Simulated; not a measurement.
`F[CH2][GaH][SnH3]`. The species carries charge 0 and has multiplicity 1. Sn takes the def2 core potential.

```xyz
10

F     0.011    0.905    2.059
C     0.937    1.334    1.112
Ga    0.714    0.377   -0.622
Sn   -1.182   -1.418   -0.793
H     0.813    2.416    0.982
H     1.941    1.175    1.523
H     1.694    0.755   -1.797
H    -1.266   -2.157   -2.334
H    -0.950   -2.665    0.352
H    -2.713   -0.724   -0.482
```

Question: What are the harmonic wavenumbers in cm⁻¹ at PBE0-D4/def2-TZVP (finite differences of forces, unscaled)? (An estimate is asked.)

Answer: The calculation gave: 35, 51, 79, 208, 254, 295, 372, 397, 533, 598, 635, 686, 733, 736, 1049, 1240, 1264, 1448, 1922, 1927, 1928, 1940, 3023, 3074.

Question: Is this a minimum?

Answer: Yes, all 24 modes are real.

Question: Give the ideal-gas thermochemistry at 298.15 K and 1 bar (rigid rotor, harmonic oscillator; point group Cs, symmetry number 1).

Answer: Zero-point energy 146.1 kJ/mol; H(298) − E = 170.4 kJ/mol; entropy 397.7 J/(mol·K), of which translation 176.4, rotation 121.3, vibration 100.0; G(298) − E = 51.8 kJ/mol. Modes under 100 cm⁻¹ are hindered rotations or soft bends, so the harmonic entropy is rough.

Question: And at 400, 500, 600, 800 and 1000 K?

Answer: 
```tsv
T (K)	H − E (kJ/mol)	S (J/mol/K)	G − E (kJ/mol)
400	183.5	435.4	9.3
500	197.9	467.6	-35.9
600	213.7	496.2	-84.1
800	248.1	545.7	-188.4
1000	285.6	587.4	-301.8
```

Question: Rotational constants (cm⁻¹)?

Answer: 0.1317, 0.03327, 0.02702.

Wall-clock times of runs on this molecule (10 atoms): PBE0-D4/def2-TZVP relaxation, 4.9 min; PBE0-D4/def2-TZVP vibrational analysis, 5.2 min. They ran on 2 threads of Arm Neoverse V2. The hosts were shared, so the times are rough. The program was a development build.
